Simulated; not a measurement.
Gas-phase electronic energies from the program, PBE0-D4/def2-TZVP geometries. CCSD(T)/CBS is the MP2 limit (def2-TZVPP, def2-QZVPP) plus CCSD(T) − MP2 in def2-TZVPP, frozen cores. This one scheme is used for every species. DFT in def2-TZVPP. For Ge outer-core shells are correlated without core-valence functions, which leaves a few kJ/mol of doubt a bond. Scalar relativity is left out up to krypton. One conformer a species, not always the lowest.

Reaction (ligand exchange at a Ge–O bond): `CC[N](C)[Ge]([CH3])([O]C)[O]C` + H–F → `CC[N](C)[Ge]([CH3])([F])[O]C` + CH₃OH

CCSD(T)/CBS gives -26.0 kJ/mol.

(1) Another level gave -40.5 kJ/mol. Which?
A. revPBE-D4/def2-TZVPP
B. r2SCANh-D4/def2-TZVPP
C. r2SCAN/def2-TZVPP
D. MP2/def2-TZVPP

Largest T1 diagnostic among the species: 0.011.

Results:

(1) C. r2SCAN -40.5, revPBE-D4 -28.2, MP2/def2-TZVPP -22.2, r2SCANh-D4 -36.1 kJ/mol.

In def2-TZVPP, CCSD(T) changes the Hartree–Fock value by +22.2 kJ/mol (the triples alone add +3.3 kJ/mol) and MP2 changes it by +25.9 kJ/mol. At CCSD(T), def2-SVP lies −6.4 kJ/mol from the extrapolated value and def2-TZVPP +0.1 kJ/mol. Leaving LDA and LC-ωPBE aside and taking each functional with its dispersion term where it has one, the values, not all of them listed here, spread over 11.7 kJ/mol, from B97M-V to revPBE-D4. LDA lies +10.0 kJ/mol from PBE without D4.

CCSD(T)/CBS has its own doubt, a few kJ/mol and more with outer-core shells, so smaller differences from it don't rank the levels.

Wall times of runs on species here (2 to 27 atoms): revPBE-D4/def2-TZVPP single point (4 runs), 0.15 to 11 s each on 2 to 5 threads, plus one NVIDIA H100 GPU for 2 of the runs; CCSD(T)/def2-QZVPP single point (2 runs), 0.75 to 87 s each on 2 threads. The processor was AMD EPYC 7R13 (where recorded). Some hosts and some GPUs were shared, and the program was a development build.
